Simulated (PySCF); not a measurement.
F4Se, singlet, at a square-pyramidal GFN2-xTB geometry (not the seesaw ground-state structure of SeF4; the dipoles below are those of the pyramid). Base run: DF-SVWN5/aug-cc-pVDZ (PySCF).

PySCF was given this input:
```python
from pyscf import gto, scf, dft
import numpy

mol = gto.M(
    atom='''
Se   -0.00203224    0.00254110    0.35944284
F     0.96817789    1.31904607   -0.34335275
F     1.32333862   -0.96859697   -0.32517209
F    -0.96433922   -1.32384594   -0.33559484
F    -1.31949995    0.96379711   -0.35377550
''',
    basis='aug-cc-pvdz',
    verbose=4,
)
print('smallest overlap eigenvalue', numpy.linalg.eigvalsh(mol.intor('int1e_ovlp'))[0])

mf = dft.RKS(mol)
mf.xc = 'lda,vwn'
mf = mf.density_fit(auxbasis='def2-universal-jkfit')
mf.kernel()
```

Variants of this job, named by their change:

```tsv
change	ΔE vs base (mEh)	basis functions	orbitals kept	dipole (D)	SCF cycles	outcome
base	0.000	128	128	2.51	10	converged
remove_linear_dep_ threshold = 1e-6	0.000	128	128	2.51	10	converged
remove_linear_dep_ threshold = 1e-5	0.000	128	128	2.51	10	converged
remove_linear_dep_ threshold = 1e-3	0.000	128	128	2.51	10	converged
remove_linear_dep_ threshold = 1e-2	-	128	-	-	50	not converged
cart = on	-18.586	139	139	2.51	10	converged
remove_linear_dep_ threshold = 1e-8	0.000	128	128	2.51	10	converged
remove_linear_dep_ threshold = 1e-4	0.000	128	128	2.51	10	converged
```
